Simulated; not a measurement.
Input (PBE/def2-TZVP):

Input:
```yaml
crystal:
  periodic: [false, false, false]
  atoms:
    - {symbol: Se, position_ang: [-0.00000000, -0.00000000, -1.69647763]}
    - {symbol: C, position_ang: [0.00000000, 0.00000000, 0.00000000]}
    - {symbol: Se, position_ang: [0.00000000, 0.00000000, 1.69647763]}
basis:
  gaussian:
    orbitals: def2-TZVP
hamiltonian:
  xc: {name: PBE}
relax: {f_tol: 0.003, max_steps: 100}
```

Output:

```
Functional definition: PBE
integrals: 0.05 GiB planned
954 factors; their error is unknown
mean field: 0.36 GiB planned
mean field evaluation 1: about -131707.0054 eV, gradient 6.3e1 eV
mean field evaluation 2: about -131660.3734 eV, gradient 1.3e2 eV
mean field evaluation 4: about -131715.4838 eV, gradient 5.8e0 eV
mean field evaluation 8: about -131715.5571 eV, gradient 1.3e-1 eV
mean field evaluation 16: about -131715.5021 eV, gradient 1.2e-5 eV
mean field -131715.50213163 eV, -4840.4554233634 hartree, gradient 1.1e-5 eV, S^2 0.000000; 0 other end points of the search recorded, 0 dependent functions left out
the calculation of the forces begins
reference -131715.50215953 eV, -4840.4554243889 hartree; 37, 37 occupied and 90, 90 virtual orbitals, 954 factors
relax step   1: F+E_penalty+E_count = -131715.50213163 eV  Δ(F+E_penalty+E_count) = +0.000e0 eV  max|allowed force component| = 3.481e-1 eV/Å  Δτ_max = 0.0000 Å  (28 SCF iters, accepted)
these checks for a lower state are left out or cut short: starts, cluster_reference, orbital_swaps, neighbouring_geometries, increment
integrals: 0.05 GiB planned
954 factors; their error is unknown
mean field: 0.36 GiB planned
mean field -131715.50470603 eV, -4840.4555179709 hartree, gradient 1.4e-5 eV, S^2 0.000000; 0 other end points of the search recorded, 0 dependent functions left out
the calculation of the forces begins
reference -131715.50473393 eV, -4840.4555189963 hartree; 37, 37 occupied and 90, 90 virtual orbitals, 954 factors
relax step   2: F+E_penalty+E_count = -131715.50470603 eV  Δ(F+E_penalty+E_count) = -2.574e-3 eV  max|allowed force component| = 1.170e-1 eV/Å  Δτ_max = 0.0055 Å  (30 SCF iters, accepted)
these checks for a lower state are left out or cut short: starts, cluster_reference, orbital_swaps, neighbouring_geometries, increment
integrals: 0.05 GiB planned
954 factors; their error is unknown
mean field: 0.36 GiB planned
mean field evaluation 32: about -131715.5050 eV, gradient 1.5e-5 eV
mean field -131715.50504145 eV, -4840.4555302975 hartree, gradient 1.5e-5 eV, S^2 0.000000; 0 other end points of the search recorded, 0 dependent functions left out
the calculation of the forces begins
reference -131715.50506935 eV, -4840.4555313228 hartree; 37, 37 occupied and 90, 90 virtual orbitals, 954 factors
relax step   3: F+E_penalty+E_count = -131715.50504145 eV  Δ(F+E_penalty+E_count) = -3.354e-4 eV  max|allowed force component| = 1.466e-3 eV/Å  Δτ_max = 0.0028 Å  (30 SCF iters, accepted)
integrals: 0.05 GiB planned
954 factors; their error is unknown
mean field: 0.36 GiB planned
mean field -131715.50504145 eV, -4840.4555302975 hartree, gradient 1.9e-5 eV, S^2 0.000000; 1 other end points of the search recorded, 0 dependent functions left out
the calculation of the forces begins
reference -131715.50506935 eV, -4840.4555313228 hartree; 37, 37 occupied and 90, 90 virtual orbitals, 954 factors
Total energy: -131715.50506935 eV, -4840.4555313228 hartree
Atom 0 at    -0.000000    -0.000000    -1.704865 Å, force    -0.000000    -0.000000    -0.001466 eV/Å
Atom 1 at     0.000000     0.000000     0.000000 Å, force     0.000000     0.000000     0.000000 eV/Å
Atom 2 at    -0.000000    -0.000000     1.704865 Å, force    -0.000000    -0.000000     0.001466 eV/Å
Dipole moment:     0.000000    -0.000000    -0.000000 e Å
```
